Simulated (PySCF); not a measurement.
B(H)2(Cl)(OH2) (BClH4O), SMILES ClB.O (of its parts, which are bonded in the computed structure), neutral, multiplicity 1.

Coordinates come from a B3LYP-D3(BJ)/def2-TZVP optimisation.

These are PySCF with B3LYP-D3(BJ)/def2-TZVP values and carry that method's errors.

Frequencies are harmonic and unscaled.

```json
[
 {"mode": "1", "ν (cm⁻¹)": "152", "IR (km/mol)": "59.9", "Raman (Å⁴/amu)": "1.1", "depolarisation": "0.75", "moving atoms (share of kinetic energy)": "H 94 %"},
 {"mode": "2", "ν (cm⁻¹)": "273", "IR (km/mol)": "21.8", "Raman (Å⁴/amu)": "1.6", "depolarisation": "0.58", "moving atoms (share of kinetic energy)": "O 41 %, Cl 27 %, H 23 %, B 8 %"},
 {"mode": "3", "ν (cm⁻¹)": "461", "IR (km/mol)": "177.2", "Raman (Å⁴/amu)": "0.6", "depolarisation": "0.75", "moving atoms (share of kinetic energy)": "B 59 %, O 34 %"},
 {"mode": "4", "ν (cm⁻¹)": "617", "IR (km/mol)": "30.7", "Raman (Å⁴/amu)": "5.2", "depolarisation": "0.29", "moving atoms (share of kinetic energy)": "B 44 %, Cl 25 %, H 23 %, O 8 %"},
 {"mode": "5", "ν (cm⁻¹)": "666", "IR (km/mol)": "2.2", "Raman (Å⁴/amu)": "0.2", "depolarisation": "0.75", "moving atoms (share of kinetic energy)": "H 95 %"},
 {"mode": "6", "ν (cm⁻¹)": "766", "IR (km/mol)": "226.5", "Raman (Å⁴/amu)": "2.0", "depolarisation": "0.18", "moving atoms (share of kinetic energy)": "H 62 %, B 23 %, O 12 %"},
 {"mode": "7", "ν (cm⁻¹)": "886", "IR (km/mol)": "1.7", "Raman (Å⁴/amu)": "2.7", "depolarisation": "0.75", "moving atoms (share of kinetic energy)": "H 88 %, B 11 %"},
 {"mode": "8", "ν (cm⁻¹)": "1042", "IR (km/mol)": "11.2", "Raman (Å⁴/amu)": "3.7", "depolarisation": "0.75", "moving atoms (share of kinetic energy)": "H 81 %, B 11 %, O 8 %"},
 {"mode": "9", "ν (cm⁻¹)": "1124", "IR (km/mol)": "185.5", "Raman (Å⁴/amu)": "1.7", "depolarisation": "0.62", "moving atoms (share of kinetic energy)": "H 87 %, B 11 %"},
 {"mode": "10", "ν (cm⁻¹)": "1199", "IR (km/mol)": "65.5", "Raman (Å⁴/amu)": "5.8", "depolarisation": "0.64", "moving atoms (share of kinetic energy)": "H 91 %, B 9 %"},
 {"mode": "11", "ν (cm⁻¹)": "1641", "IR (km/mol)": "78.4", "Raman (Å⁴/amu)": "5.0", "depolarisation": "0.61", "moving atoms (share of kinetic energy)": "H 93 %"},
 {"mode": "12", "ν (cm⁻¹)": "2561", "IR (km/mol)": "123.3", "Raman (Å⁴/amu)": "137.8", "depolarisation": "0.06", "moving atoms (share of kinetic energy)": "H 96 %"},
 {"mode": "13", "ν (cm⁻¹)": "2645", "IR (km/mol)": "147.5", "Raman (Å⁴/amu)": "55.9", "depolarisation": "0.75", "moving atoms (share of kinetic energy)": "H 88 %, B 12 %"},
 {"mode": "14", "ν (cm⁻¹)": "3702", "IR (km/mol)": "48.3", "Raman (Å⁴/amu)": "84.3", "depolarisation": "0.05", "moving atoms (share of kinetic energy)": "H 96 %"},
 {"mode": "15", "ν (cm⁻¹)": "3784", "IR (km/mol)": "126.1", "Raman (Å⁴/amu)": "31.5", "depolarisation": "0.75", "moving atoms (share of kinetic energy)": "H 93 %"}
]
```
